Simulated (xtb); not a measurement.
xtb input (GFN2-xTB):

```bash
xtb mol.xyz --gfn 2 --ohess tight --chrg -1 --uhf 0
```
mol.xyz:
```
10

N     -2.37598200    -0.48639163     0.02523819
C     -0.92838708    -0.27574703    -0.04594540
C     -0.02023919    -1.31817291    -0.44284681
C      1.23029686    -0.85686921    -0.37860743
S      1.34806513     0.84943159     0.13029685
C     -0.37964052     0.93993621     0.31544652
H     -2.46674289    -1.49201434    -0.05514755
H     -2.80998615    -0.17418708     0.86370531
H      2.16623037    -1.32652659    -0.68093894
H     -0.86145882     1.81326582     0.64149359
```

Output:

```
           -------------------------------------------------
          |                Calculation Setup                |
           -------------------------------------------------

           -------------------------------------------------
          |                 G F N 2 - x T B                 |
           -------------------------------------------------

        Reference                      10.1021/acs.jctc.8b01176
      * Hamiltonian:
        H0-scaling (s, p, d)           1.850000    2.230000    2.230000
        zeta-weighting                 0.500000
      * Dispersion:
        s8                             2.700000
        a1                             0.520000
        a2                             5.000000
        s9                             5.000000
      * Repulsion:
        kExp                           1.500000    1.000000
        rExp                           1.000000
      * Coulomb:
        alpha                          2.000000
        third order                    shell-resolved
        anisotropic                    true
        a3                             3.000000
        a5                             4.000000
        cn-shift                       1.200000
        cn-exp                         4.000000
        max-rad                        5.000000

          ...................................................
          :                      SETUP                      :
          :.................................................:
          :  # basis functions                  34          :
          :  # atomic orbitals                  33          :
          :  # shells                           17          :
          :  # electrons                        32          :
          :  max. iterations                   250          :
          :  Hamiltonian                  GFN2-xTB          :
          :  restarted?                      false          :
          :  GBSA solvation                  false          :
          :  PC potential                    false          :
          :  electronic temp.          300.0000000     K    :
          :  accuracy                    1.0000000          :
          :  -> integral cutoff          0.2500000E+02      :
          :  -> integral neglect         0.1000000E-07      :
          :  -> SCF convergence          0.1000000E-05 Eh   :
          :  -> wf. convergence          0.1000000E-03 e    :
          :  Broyden damping             0.4000000          :
          :  net charge                         -1          :
          :  unpaired electrons                  0          :
          ...................................................

 iter      E             dE          RMSdq      gap      omega  full diag
   1    -17.0050842 -0.170051E+02  0.574E+00    3.21       0.0  T
   2    -17.0476733 -0.425892E-01  0.380E+00    1.79       1.0  T
   3    -17.0496640 -0.199068E-02  0.211E+00    2.77       1.0  T
   4    -17.0742080 -0.245439E-01  0.104E+00    2.19       1.0  T
   5    -17.0795357 -0.532778E-02  0.259E-01    2.27       1.0  T
   6    -17.0796844 -0.148703E-03  0.113E-01    2.32       1.0  T
[...]
     1   7 N        2   6 C                                       1.4250945
     3   6 C        4   6 C                                       1.3111043
     2   6 C        6   6 C                                       1.3594381
     5  16 S        6   6 C                                       1.7309127 (max)
     1   7 N        7   1 H                                       1.0138369 (min)
     1   7 N        8   1 H                                       1.0155024
     4   6 C        9   1 H                                       1.0773923
     6   6 C       10   1 H                                       1.0821634

 * 5 distinct bonds (by element types)

   Z      Z             #   av. dist./Å        max./Å        min./Å
   1 H    6 C           2     1.0797779     1.0821634     1.0773923
   6 C    6 C           2     1.3352712     1.3594381     1.3111043
   1 H    7 N           2     1.0146696     1.0155024     1.0138369
   6 C    7 N           1     1.4250945     1.4250945     1.4250945
   6 C   16 S           1     1.7309127     1.7309127     1.7309127

           -------------------------------------------------
          |               Frequency Printout                |
           -------------------------------------------------
 projected vibrational frequencies (cm⁻¹)
eigval :       -0.00    -0.00    -0.00     0.00     0.00     0.00
eigval :      217.69   240.10   340.93   360.61   388.36   531.56
eigval :      568.66   640.05   689.94   729.94   840.56   858.12
eigval :      931.47  1052.43  1094.60  1139.69  1309.62  1499.25
eigval :     1527.42  1542.08  3009.57  3064.39  3347.50  3403.45
 reduced masses (amu)
   1: 14.58   2: 22.56   3: 21.08   4: 17.28   5: 13.93   6: 14.72   7:  2.84   8: 12.45
   9: 12.48  10: 18.88  11: 12.12  12: 17.98  13: 11.31  14: 12.79  15:  2.80  16:  2.88
  17:  9.70  18:  9.88  19:  9.08  20:  3.40  21:  2.67  22:  6.05  23:  9.95  24:  9.95
  25:  4.60  26: 11.16  27:  1.83  28:  1.92  29:  1.52  30:  2.06
 IR intensities (km·mol⁻¹)
   1:  1.65   2:  8.57   3: 13.02   4:  7.38   5:  3.24   6:  2.94   7: 21.17   8:  5.22
   9:  8.46  10:136.44  11:  4.76  12: 10.74  13: 12.96  14: 24.74  15:  1.37  16:  7.50
  17:177.24  18:175.33  19: 44.55  20:  2.13  21: 46.66  22:105.20  23: 58.38  24:  3.49
  25: 33.23  26:253.71  27:157.91  28:166.18  29: 56.86  30: 18.15
 Raman intensities (Ä⁴*amu⁻¹)
   1:  0.00   2:  0.00   3:  0.00   4:  0.00   5:  0.00   6:  0.00   7:  0.00   8:  0.00
   9:  0.00  10:  0.00  11:  0.00  12:  0.00  13:  0.00  14:  0.00  15:  0.00  16:  0.00
  17:  0.00  18:  0.00  19:  0.00  20:  0.00  21:  0.00  22:  0.00  23:  0.00  24:  0.00
  25:  0.00  26:  0.00  27:  0.00  28:  0.00  29:  0.00  30:  0.00
 output can be read by thermo (or use thermo option).
 writing <g98.out> molden fake output.
 recommended (thermochemical) frequency scaling factor: 1.0
           -------------------------------------------------
          |             Thermodynamic Functions             |
           -------------------------------------------------

c1  symmetry found (for desy threshold:  0.10E+00) used in thermo

          ...................................................
          :                      SETUP                      :
          :.................................................:
          :  # frequencies                          24      :
Note: The following floating-point exceptions are signalling: IEEE_UNDERFLOW_FLAG IEEE_DENORMAL
normal termination of xtb
          :  # imaginary freq.                       0      :
          :  linear?                             false      :
          :  only rotor calc.                    false      :
          :  symmetry                               c1      :
          :  rotational number                       1      :
          :  scaling factor                  1.0000000      :
          :  rotor cutoff                   50.0000000 cm⁻¹ :
          :  imag. cutoff                  -20.0000000 cm⁻¹ :
          :.................................................:

    mode    ω/cm⁻¹     T·S(HO)/kcal·mol⁻¹    T·S(FR)/kcal·mol⁻¹   T·S(vib)
   ------------------------------------------------------------------------
       1    217.69    -0.58980 ( 99.72%)    -0.62063 (  0.28%)    -0.58988
       2    240.10    -0.53731 ( 99.81%)    -0.59162 (  0.19%)    -0.53741
   ------------------------------------------------------------------------

   temp. (K)  partition function   enthalpy   heat capacity  entropy
                                   cal/mol     cal/K/mol   cal/K/mol   J/K/mol
 298.15  VIB   5.50                 1940.746     15.892      9.898
         ROT  0.152E+06              888.752      2.981     26.687
         INT  0.834E+06             2829.498     18.873     36.585
         TR   0.941E+27             1481.254      4.968     39.644
         TOT                        4310.7518    23.8410    76.2293   318.9434

       T/K    H(0)-H(T)+PV         H(T)/Eh          T*S/Eh         G(T)/Eh
   ------------------------------------------------------------------------
    298.15    0.686962E-02    0.736837E-01    0.362190E-01    0.374647E-01
   ------------------------------------------------------------------------

         :::::::::::::::::::::::::::::::::::::::::::::::::::::
         ::                  THERMODYNAMIC                  ::
         :::::::::::::::::::::::::::::::::::::::::::::::::::::
         :: total free energy         -16.829744648462 Eh   ::
         ::.................................................::
         :: total energy              -16.867209360098 Eh   ::
         :: zero point energy           0.066814091773 Eh   ::
         :: G(RRHO) w/o ZPVE           -0.029349380137 Eh   ::
         :: G(RRHO) contrib.            0.037464711636 Eh   ::
         :::::::::::::::::::::::::::::::::::::::::::::::::::::

optimized geometry written to: xtbopt.xyz

           -------------------------------------------------
          | TOTAL ENERGY              -16.867209360098 Eh   |
          | TOTAL ENTHALPY            -16.793525648071 Eh   |
          | TOTAL FREE ENERGY         -16.829744648462 Eh   |
          | GRADIENT NORM               0.000158704541 Eh/α |
          | HOMO-LUMO GAP               2.682560615338 eV   |
           -------------------------------------------------

------------------------------------------------------------------------
------------------------------------------------------------------------
 total:
 SCF:
 ANC optimizer:
 analytical hessian:
```

It need not be the lowest isomer of its formula. Whether it binds its extra electron was not tested at this geometry.
